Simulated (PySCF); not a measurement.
PySCF input for H3O4Si, SMILES [O][Si](O)(O)O, multiplicity 2, PBE/def2-TZVP. Coordinates come from a B3LYP-D3(BJ)/def2-SVP optimisation. The isomer is the one that the SMILES or the coordinates give; other isomers of the formula were not compared. The values are those of a single conformer.

```python
import numpy as np
from pyscf import gto, scf, dft, lo
from pyscf.data import radii
from pyscf.prop.polarizability import uks as pol

mol = gto.M(
    atom='''
    O    -1.20078298    0.81694566    0.87522769
    Si   -0.02747066    0.01425630   -0.00784078
    O    -0.77955022   -1.11130865   -0.93968330
    O     0.88129328    0.93067942   -1.02751553
    O     0.95686582   -0.57442022    1.18366697
    H    -0.45955109   -1.18741484   -1.84696780
    H     1.44214941    1.61213078   -0.63933012
    H     0.53938396   -1.11947385    1.86250241
    ''',
    basis='def2-TZVP',
    charge=0,
    spin=1,
    max_memory=1600,
    verbose=4,
)
mf = dft.UKS(mol, xc='pbe').density_fit(auxbasis='def2-universal-jkfit')
mf.grids.level = 3
mf.conv_tol = 1e-10
mf.max_cycle = 100
mf.kernel()
fine, coarse = mf.grids, dft.Grids(mol).set(level=1).build(with_non0tab=True)
for _ in range(3):  # follow internal instabilities
    mf.grids = coarse
    mo, _, stable, _ = mf.stability(return_status=True, nroots=4)
    mf.grids = fine
    if stable:
        break
    mf.kernel(mf.make_rdm1(mo, mf.mo_occ))
mf.analyze()

# [left out here: the lines that compute and print the populations, bond orders and multipoles]
```

Program output:

```
PySCF version 2.14.0

[INPUT] verbose = 4
[INPUT] num. atoms = 8
[INPUT] num. electrons = 49
[INPUT] charge = 0
[INPUT] spin (= nelec alpha-beta = 2S) = 1
[INPUT] symmetry False subgroup None
[INPUT] Mole.unit = angstrom
[INPUT] Symbol           X                Y                Z      unit          X                Y                Z       unit  Magmom
[INPUT]  1 O     -1.200782980000   0.816945660000   0.875227690000 AA   -2.269150967239   1.543803556052   1.653940630736 Bohr   0.0
[INPUT]  2 Si    -0.027470660000   0.014256300000  -0.007840780000 AA   -0.051912023861   0.026940502550  -0.014816926803 Bohr   0.0
[INPUT]  3 O     -0.779550220000  -1.111308650000  -0.939683300000 AA   -1.473136416144  -2.100068988360  -1.775744080828 Bohr   0.0
[INPUT]  4 O      0.881293280000   0.930679420000  -1.027515530000 AA    1.665402934620   1.758729213569  -1.941722940437 Bohr   0.0
[INPUT]  5 O      0.956865820000  -0.574420220000   1.183666970000 AA    1.808214337757  -1.085496896212   2.236806395994 Bohr   0.0
[INPUT]  6 H     -0.459551090000  -1.187414840000  -1.846967800000 AA   -0.868425700345  -2.243888843844  -3.490263302890 Bohr   0.0
[INPUT]  7 H      1.442149410000   1.612130780000  -0.639330120000 AA    2.725267415603   3.046485651181  -1.208158829985 Bohr   0.0
[INPUT]  8 H      0.539383960000  -1.119473850000   1.862502410000 AA    1.019287960383  -2.115498980112   3.519619461242 Bohr   0.0

nuclear repulsion = 254.317860836109
number of shells = 69
number of NR pGTOs = 271
number of NR cGTOs = 179
basis = def2-TZVP
ecp = {}


[settings echo left out]
init E= -592.439036331538
  alpha nocc = 25  HOMO = -0.382086147110349  LUMO = -0.0584124624776194
  beta  nocc = 24  HOMO = -0.389722174226284  LUMO = -0.382086147110347

WARN: HOMO -0.382086147110349 >= LUMO -0.382086147110347

cycle= 1 E= -591.68829047596  delta_E= 0.751  |g|= 0.956  |ddm|= 1.73
  alpha nocc = 25  HOMO = -0.113884014845591  LUMO = 0.0151897568969225
  beta  nocc = 24  HOMO = -0.109196715383345  LUMO = -0.0976095926725952
  HOMO = -0.109196715383  LUMO = -0.0976095926726  gap/eV = 0.31530
cycle= 2 E= -590.818729907167  delta_E= 0.87  |g|= 1.79  |ddm|= 1.52
  alpha nocc = 25  HOMO = -0.235216735011588  LUMO = -0.0310861729946566
  beta  nocc = 24  HOMO = -0.220410577925191  LUMO = -0.197925115889798
  HOMO = -0.220410577925  LUMO = -0.19792511589  gap/eV = 0.61186
cycle= 3 E= -591.968528136632  delta_E= -1.15  |g|= 0.273  |ddm|= 1.13
  alpha nocc = 25  HOMO = -0.286363710308196  LUMO = -0.025232315514335
  beta  nocc = 24  HOMO = -0.273453406962285  LUMO = -0.245472333526106
  HOMO = -0.273453406962  LUMO = -0.245472333526  gap/eV = 0.76140
cycle= 4 E= -591.994430378565  delta_E= -0.0259  |g|= 0.135  |ddm|= 0.232
  alpha nocc = 25  HOMO = -0.272860110206081  LUMO = -0.0248858470104592
  beta  nocc = 24  HOMO = -0.258456710156787  LUMO = -0.230280800776634
  HOMO = -0.258456710157  LUMO = -0.230280800777  gap/eV = 0.76671
cycle= 5 E= -591.998534512502  delta_E= -0.0041  |g|= 0.0924  |ddm|= 0.115
  alpha nocc = 25  HOMO = -0.275061079991356  LUMO = -0.0234857515152975
  beta  nocc = 24  HOMO = -0.260446149379692  LUMO = -0.22956095443936
  HOMO = -0.26044614938  LUMO = -0.229560954439  gap/eV = 0.84043
cycle= 6 E= -592.001758969566  delta_E= -0.00322  |g|= 0.0164  |ddm|= 0.0582
  alpha nocc = 25  HOMO = -0.273629862774371  LUMO = -0.0232769305246262
  beta  nocc = 24  HOMO = -0.258646630716283  LUMO = -0.227148974804307
  HOMO = -0.258646630716  LUMO = -0.227148974804  gap/eV = 0.85709
cycle= 7 E= -592.001857459281  delta_E= -9.85e-05  |g|= 0.00719  |ddm|= 0.0161
  alpha nocc = 25  HOMO = -0.27430964608797  LUMO = -0.0234783729157008
  beta  nocc = 24  HOMO = -0.259346487555382  LUMO = -0.22770445689536
  HOMO = -0.259346487555  LUMO = -0.227704456895  gap/eV = 0.86102
cycle= 8 E= -592.001872910252  delta_E= -1.55e-05  |g|= 0.00401  |ddm|= 0.00611
  alpha nocc = 25  HOMO = -0.274532129307399  LUMO = -0.0235191852956373
  beta  nocc = 24  HOMO = -0.259481382419243  LUMO = -0.227586396337397
  HOMO = -0.259481382419  LUMO = -0.227586396337  gap/eV = 0.86791
cycle= 9 E= -592.001878256474  delta_E= -5.35e-06  |g|= 0.00132  |ddm|= 0.00276
  alpha nocc = 25  HOMO = -0.274540226084386  LUMO = -0.0234488429822215
  beta  nocc = 24  HOMO = -0.259496748265323  LUMO = -0.227561412278731
  HOMO = -0.259496748265  LUMO = -0.227561412279  gap/eV = 0.86900
cycle= 10 E= -592.001878950962  delta_E= -6.94e-07  |g|= 0.000263  |ddm|= 0.00097
  alpha nocc = 25  HOMO = -0.274561101649142  LUMO = -0.0234489396272085
  beta  nocc = 24  HOMO = -0.259511973024296  LUMO = -0.227564137282131
  HOMO = -0.259511973024  LUMO = -0.227564137282  gap/eV = 0.86934
cycle= 11 E= -592.00187900193  delta_E= -5.1e-08  |g|= 0.000122  |ddm|= 0.000444
  alpha nocc = 25  HOMO = -0.274566880936284  LUMO = -0.023448794982362
  beta  nocc = 24  HOMO = -0.259514836665665  LUMO = -0.227567604840155
  HOMO = -0.259514836666  LUMO = -0.22756760484  gap/eV = 0.86933
[...]
pop of  1 Si 4s        0.00490 | 0.00513
pop of  1 Si 5s        0.00035 | 0.00035
pop of  1 Si 2px       0.99990 | 0.99990
pop of  1 Si 2py       0.99990 | 0.99990
pop of  1 Si 2pz       0.99990 | 0.99990
pop of  1 Si 3px       0.26075 | 0.26635
pop of  1 Si 3py       0.27044 | 0.27797
pop of  1 Si 3pz       0.25450 | 0.26134
pop of  1 Si 4px       0.00755 | 0.00805
pop of  1 Si 4py       0.00568 | 0.00598
pop of  1 Si 4pz       0.00601 | 0.00620
pop of  1 Si 5px       0.00123 | 0.00122
pop of  1 Si 5py       0.00107 | 0.00107
pop of  1 Si 5pz       0.00129 | 0.00127
pop of  1 Si 6px       0.00014 | 0.00014
pop of  1 Si 6py       0.00012 | 0.00012
pop of  1 Si 6pz       0.00015 | 0.00014
pop of  1 Si 3dxy      0.00599 | 0.00635
pop of  1 Si 3dyz      0.00709 | 0.00729
pop of  1 Si 3dz^2     0.00783 | 0.00826
pop of  1 Si 3dxz      0.00640 | 0.00681
pop of  1 Si 3dx2-y2    0.00981 | 0.01037
pop of  1 Si 4dxy      0.00215 | 0.00217
pop of  1 Si 4dyz      0.00232 | 0.00224
pop of  1 Si 4dz^2     0.00167 | 0.00151
pop of  1 Si 4dxz      0.00309 | 0.00303
pop of  1 Si 4dx2-y2    0.00154 | 0.00150
pop of  1 Si 4f-3      0.00033 | 0.00014
pop of  1 Si 4f-2      0.00083 | 0.00081
pop of  1 Si 4f-1      0.00064 | 0.00054
pop of  1 Si 4f+0      0.00018 | 0.00014
pop of  1 Si 4f+1      0.00070 | 0.00046
pop of  1 Si 4f+2      0.00101 | 0.00108
pop of  1 Si 4f+3      0.00033 | 0.00031
pop of  2 O 1s        0.99997 | 0.99997
pop of  2 O 2s        0.82084 | 0.82029
pop of  2 O 3s        0.00161 | 0.00173
pop of  2 O 4s        0.00060 | 0.00061
pop of  2 O 5s        0.00006 | 0.00007
pop of  2 O 2px       0.90599 | 0.89263
pop of  2 O 2py       0.89959 | 0.87133
pop of  2 O 2pz       0.73340 | 0.73190
pop of  2 O 3px       0.00165 | 0.00178
pop of  2 O 3py       0.00202 | 0.00211
pop of  2 O 3pz       0.00212 | 0.00212
pop of  2 O 4px       0.00036 | 0.00037
pop of  2 O 4py       0.00045 | 0.00044
pop of  2 O 4pz       0.00033 | 0.00035
pop of  2 O 3dxy      0.00180 | 0.00178
pop of  2 O 3dyz      0.00091 | 0.00090
pop of  2 O 3dz^2     0.00103 | 0.00105
pop of  2 O 3dxz      0.00156 | 0.00157
pop of  2 O 3dx2-y2    0.00137 | 0.00136
pop of  2 O 4dxy      0.00026 | 0.00025
pop of  2 O 4dyz      0.00016 | 0.00016
pop of  2 O 4dz^2     0.00006 | 0.00006
pop of  2 O 4dxz      0.00016 | 0.00016
pop of  2 O 4dx2-y2    0.00017 | 0.00017
pop of  2 O 4f-3      0.00002 | 0.00003
pop of  2 O 4f-2      0.00009 | 0.00009
pop of  2 O 4f-1      0.00009 | 0.00009
pop of  2 O 4f+0      0.00019 | 0.00019
pop of  2 O 4f+1      0.00013 | 0.00013
pop of  2 O 4f+2      0.00005 | 0.00005
pop of  2 O 4f+3      0.00004 | 0.00004
pop of  3 O 1s        0.99997 | 0.99997
pop of  3 O 2s        0.81749 | 0.81784
pop of  3 O 3s        0.00168 | 0.00176
pop of  3 O 4s        0.00061 | 0.00063
pop of  3 O 5s        0.00007 | 0.00007
pop of  3 O 2px       0.84121 | 0.83700
pop of  3 O 2py       0.80881 | 0.80731
pop of  3 O 2pz       0.88441 | 0.88560
pop of  3 O 3px       0.00228 | 0.00231
pop of  3 O 3py       0.00224 | 0.00230
pop of  3 O 3pz       0.00167 | 0.00172
pop of  3 O 4px       0.00033 | 0.00035
pop of  3 O 4py       0.00030 | 0.00032
pop of  3 O 4pz       0.00052 | 0.00054
pop of  3 O 3dxy      0.00108 | 0.00109
pop of  3 O 3dyz      0.00192 | 0.00193
pop of  3 O 3dz^2     0.00138 | 0.00137
pop of  3 O 3dxz      0.00178 | 0.00178
pop of  3 O 3dx2-y2    0.00009 | 0.00010
pop of  3 O 4dxy      0.00015 | 0.00015
pop of  3 O 4dyz      0.00020 | 0.00021
pop of  3 O 4dz^2     0.00017 | 0.00017
pop of  3 O 4dxz      0.00019 | 0.00019
pop of  3 O 4dx2-y2    0.00004 | 0.00004
pop of  3 O 4f-3      0.00013 | 0.00013
pop of  3 O 4f-2      0.00024 | 0.00024
pop of  3 O 4f-1      0.00002 | 0.00002
pop of  3 O 4f+0      0.00004 | 0.00004
pop of  3 O 4f+1      0.00002 | 0.00002
pop of  3 O 4f+2      0.00001 | 0.00001
pop of  3 O 4f+3      0.00017 | 0.00018
pop of  4 O 1s        0.99997 | 0.99997
pop of  4 O 2s        0.82420 | 0.82325
pop of  4 O 3s        0.00171 | 0.00183
pop of  4 O 4s        0.00059 | 0.00058
pop of  4 O 5s        0.00007 | 0.00007
pop of  4 O 2px       0.89559 | 0.85211
pop of  4 O 2py       0.87240 | 0.81027
pop of  4 O 2pz       0.79319 | 0.78155
pop of  4 O 3px       0.00123 | 0.00150
pop of  4 O 3py       0.00220 | 0.00240
pop of  4 O 3pz       0.00221 | 0.00237
pop of  4 O 4px       0.00048 | 0.00047
pop of  4 O 4py       0.00018 | 0.00017
pop of  4 O 4pz       0.00049 | 0.00051
pop of  4 O 3dxy      0.00159 | 0.00162
pop of  4 O 3dyz      0.00097 | 0.00099
pop of  4 O 3dz^2     0.00040 | 0.00044
pop of  4 O 3dxz      0.00217 | 0.00219
pop of  4 O 3dx2-y2    0.00116 | 0.00112
pop of  4 O 4dxy      0.00016 | 0.00017
pop of  4 O 4dyz      0.00014 | 0.00014
pop of  4 O 4dz^2     0.00009 | 0.00009
pop of  4 O 4dxz      0.00024 | 0.00024
pop of  4 O 4dx2-y2    0.00014 | 0.00014
pop of  4 O 4f-3      0.00001 | 0.00001
pop of  4 O 4f-2      0.00020 | 0.00020
pop of  4 O 4f-1      0.00017 | 0.00018
pop of  4 O 4f+0      0.00005 | 0.00006
pop of  4 O 4f+1      0.00009 | 0.00009
pop of  4 O 4f+2      0.00008 | 0.00008
pop of  4 O 4f+3      0.00001 | 0.00001
pop of  5 H 1s        0.30880 | 0.30995
pop of  5 H 2s        0.00361 | 0.00363
pop of  5 H 3s        0.00318 | 0.00318
pop of  5 H 2px       0.00075 | 0.00074
pop of  5 H 2py       0.00070 | 0.00067
pop of  5 H 2pz       0.00037 | 0.00037
pop of  6 H 1s        0.31036 | 0.31049
pop of  6 H 2s        0.00350 | 0.00351
pop of  6 H 3s        0.00317 | 0.00317
pop of  6 H 2px       0.00058 | 0.00057
pop of  6 H 2py       0.00050 | 0.00050
pop of  6 H 2pz       0.00068 | 0.00068
pop of  7 H 1s        0.30661 | 0.30935
pop of  7 H 2s        0.00367 | 0.00365
pop of  7 H 3s        0.00323 | 0.00322
pop of  7 H 2px       0.00065 | 0.00067
pop of  7 H 2py       0.00061 | 0.00056
pop of  7 H 2pz       0.00048 | 0.00049
In total            25.00000 | 24.00000
 [note: PySCF takes these on meta-Lowdin orbitals]
 ** Mulliken atomic charges   ( Nelec_alpha | Nelec_beta ) **
charge of  0O =     -0.49539  (     4.68181      3.81357 )
charge of  1Si =      1.53470  (     6.21827      6.24703 )
charge of  2O =     -0.71087  (     4.37707      4.33379 )
charge of  3O =     -0.73461  (     4.36922      4.36539 )
charge of  4O =     -0.68697  (     4.40217      4.28481 )
charge of  5H =      0.36403  (     0.31742      0.31855 )
charge of  6H =      0.36229  (     0.31878      0.31892 )
charge of  7H =      0.36681  (     0.31525      0.31794 )
Dipole moment(X, Y, Z, Debye):  1.75434, -0.74631, -0.36173
Mulliken charges [-0.2911  0.6676 -0.4507 -0.479  -0.4304  0.3286  0.325   0.33  ] spin [ 8.567e-01 -2.500e-02  4.470e-02  5.400e-03  1.210e-01 -8.000e-04
 -0.000e+00 -2.000e-03]
lowdin charges [-0.0138 -0.3803 -0.057  -0.0782 -0.0375  0.1899  0.1867  0.1902] spin [ 8.076e-01  3.450e-02  3.980e-02  3.600e-03  1.128e-01  5.000e-04
 -2.000e-04  1.400e-03]
meta_lowdin charges [-0.4954  1.5347 -0.7109 -0.7346 -0.687   0.364   0.3623  0.3668] spin [ 8.682e-01 -2.880e-02  4.330e-02  3.800e-03  1.174e-01 -1.100e-03
 -1.000e-04 -2.700e-03]
bond order O1-Si2: Mayer 1.269, Wiberg (Lowdin) 1.752
bond order Si2-O3: Mayer 1.245, Wiberg (Lowdin) 1.686
bond order Si2-O4: Mayer 1.246, Wiberg (Lowdin) 1.689
bond order O1-O5: Mayer 0.121, Wiberg (Lowdin) 0.180
bond order Si2-O5: Mayer 1.208, Wiberg (Lowdin) 1.646
bond order Si2-H6: Mayer 0.031, Wiberg (Lowdin) 0.110
bond order O3-H6: Mayer 0.871, Wiberg (Lowdin) 1.005
bond order Si2-H7: Mayer 0.030, Wiberg (Lowdin) 0.107
bond order O4-H7: Mayer 0.874, Wiberg (Lowdin) 1.011
bond order Si2-H8: Mayer 0.029, Wiberg (Lowdin) 0.105
bond order O5-H8: Mayer 0.869, Wiberg (Lowdin) 1.006
dipole / D [ 1.7543 -0.7463 -0.3617] traceless quadrupole (Buckingham) / D A [[-6.6239  4.1778  2.0913]
 [ 4.1778  1.8997 -2.2031]
 [ 2.0913 -2.2031  4.7242]]
ESP charges [-0.382   1.0569 -0.6609 -0.6932 -0.6568  0.4496  0.4396  0.4468]
Isotropic polarizability 41.8735264549
Polarizability anisotropy 1.65625868835
 [note: PySCF takes this from the diagonal elements only, so it depends on the orientation; the true anisotropy also includes the off-diagonal elements (xy -2.81, xz 0.16, yz 1.71 bohr^3) and is much larger here]
```

The run converged.

Cost: about 6 core-minutes (a rough figure).
